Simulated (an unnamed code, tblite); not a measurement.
Cost and result up the ladder for IrH(CO)4 (C₄HIrO₄) (10 atoms). Charge 0, multiplicity 1. Geometry: PBE-D4/def2-SVP.

```xyz
10

Ir   -0.132   -0.040   -0.004
H    -1.704   -0.513   -0.054
C     1.763    0.532    0.059
O     2.867    0.864    0.096
C     0.159   -1.757   -0.875
O     0.265   -2.787   -1.391
C    -0.455   -0.015    1.916
O    -0.710   -0.020    3.045
C    -0.798    1.442   -1.078
O    -1.255    2.295   -1.713
```

The unnamed code on 4 threads of Intel Xeon Platinum 8259CL on a shared host; xTB runs through tblite. Times are rough, summed over both states, and most runs start from the orbitals of an earlier one. PBE-QIDH/def2-TZVP serves as the yardstick here, not as an exact answer. The other state is a triplet at its own geometry.

In the def2 sets Ir takes a core potential; there is no spin–orbit coupling. The xTB rows come from tblite. B3LYP takes the VWN-RPA correlation. Correlated methods freeze 8 core orbitals; core or outer-core shells of Ir are correlated, in sets that lack core-valence functions.

xTB has no spin-polarisation term.

| level | functions | triplet − singlet (eV) | difference from PBE-QIDH/def2-TZVP (eV) |
| --- | --- | --- | --- |
| PBE0-D4/def2-TZVP | 294 | 2.62 | -0.35 |
| B3LYP-D4/def2-TZVP | 294 | 2.53 | -0.44 |
| PBE-QIDH/def2-TZVP | 294 | 2.97 | 0.00 |
| r2SCANh-D4/def2-TZVP | 294 | 2.50 | -0.48 |
| PBE-D4/def2-TZVP | 294 | 2.50 | -0.47 |
| r2SCAN-D4/def2-TZVP (with forces) | 294 | 2.46 | -0.52 |
| CAM-B3LYP-D4/def2-TZVP | 294 | 2.70 | -0.27 |
| B97M-V/def2-TZVP (with forces) | 294 | 2.41 | -0.56 |
| GFN2-xTB | 42 | 2.58 | -0.39 |
| MP2/def2-TZVP | 294 | 3.55 | 0.58 |

Estimate how long each takes.

PBE-D4/def2-TZVP 10 s; r2SCAN-D4/def2-TZVP (with forces) 19 s; B3LYP-D4/def2-TZVP 19 s; PBE0-D4/def2-TZVP 22 s; CAM-B3LYP-D4/def2-TZVP 26 s; MP2/def2-TZVP 26 s; r2SCANh-D4/def2-TZVP 29 s; PBE-QIDH/def2-TZVP 33 s; B97M-V/def2-TZVP (with forces) 34 s. On shared hardware such times vary by a factor of up to 3.
